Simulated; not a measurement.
Isomers of C$_{10}$H$_{10}$Br$_{2}$P$_{2}$Pd (singlet), relaxed with PBE-D4/def2-SVP; total energies from the program at RPA@PBE/def2-TZVP.

```tsv
isomer	description	energy (Eh)
A	cis-PdBr2(phosphinine)2 (C₁₀H₁₀Br₂P₂Pd)	-6342.35767
B	trans-PdBr2(phosphinine)2 (C10H10Br2P2Pd)	-6342.36573
```

In the def2 sets Pd takes a core potential; there is no spin–orbit coupling. Correlated methods freeze 38 core orbitals; core or outer-core shells of Br, Pd are correlated, in sets that lack core-valence functions.

Work out the relative energies (1 Eh = 2625.5 kJ/mol) and the Boltzmann populations at 1200 K from electronic energies alone (R = 8.314 J/mol/K).

ΔE: A 21.2, B 0.0 kJ/mol. RT = 9.98 kJ/mol. Factors exp(−ΔE/RT): A 0.12, B 1; sum 1.120. Populations: A 10.7 %, B 89.3 %. Zero-point energy, vibrational entropy and symmetry numbers are left out and can shift these; an error of 4 kJ/mol changes a ratio by a factor of 1.5. Over the other density-functional and correlated levels in def2 sets, the gap between B and A ranges from 8 to 29 kJ/mol.

Cost: of two timed runs behind this (inputs of 25 atoms), the shorter needed 7.5 s of wall time and the longer 10 s, on one NVIDIA H100 GPU, with 2 threads of AMD EPYC 7R13. The hosts and some GPUs were shared, so the times are rough. The program was a development build.
